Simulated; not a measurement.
Family: cubic cages (RSiO1.5)8. All species are isolated molecules in the gas phase. Each species was relaxed from one start; no search for lower structures was made at this level. Multiplicities of some members were assumed. All members: neutral, multiplicity 1. Level: PBE0-D3(BJ)/def2-SVP // PBE-D3(BJ)/def2-SVP, beside PBE-D3(BJ)/def2-SVP at the same geometries.  The removal energy is E(N − 1 electrons) − E(N electrons) at the parent's geometry.

```
species               vertical ionisation energy (Delta-SCF), PBE (eV)  vertical ionisation energy (Delta-SCF), PBE0-D3(BJ) (eV)
--------------------  ------------------------------------------------  --------------------------------------------------------
(CH2=CHSiO1.5)8 cube                                              8.00                                                  withheld
(OCH3SiO1.5)8 cube                                                8.19                                                      9.46
(C2H5SiO1.5)8 cube                                                8.27                                                      9.32
(SiH3SiO1.5)8 cube                                                8.52                                                      9.37
(OHSiO1.5)8 cube                                                  8.97                                                     10.34
(ClSiO1.5)8 cube                                                  9.60                                                     10.79
(CF3SiO1.5)8 cube                                                10.05                                                     11.56
```

Problem. Fit y = a + b·x, y being the vertical ionisation energy (Delta-SCF) at the first level, to the 6 complete rows by least squares, with x = the PBE value in eV. Give a, b and the rms residual, and predict the withheld value.

Solution. Means of the 6 rows: x̄ = 8.9333, ȳ = 10.14 eV. Σ(x − x̄)² = 2.8561 and Σ(x − x̄)(y − ȳ) = 3.394, so b = 1.188 and a = ȳ − b·x̄ = -0.473 eV. The rms residual is 0.170 eV. At x = 8 the line gives 9.03 eV, outside the range of the fitted rows. The run for (CH2=CHSiO1.5)8 cube gave 8.84 eV, so the line is off by 0.19 eV, within twice the rms residual.

Codes: unnamed code.
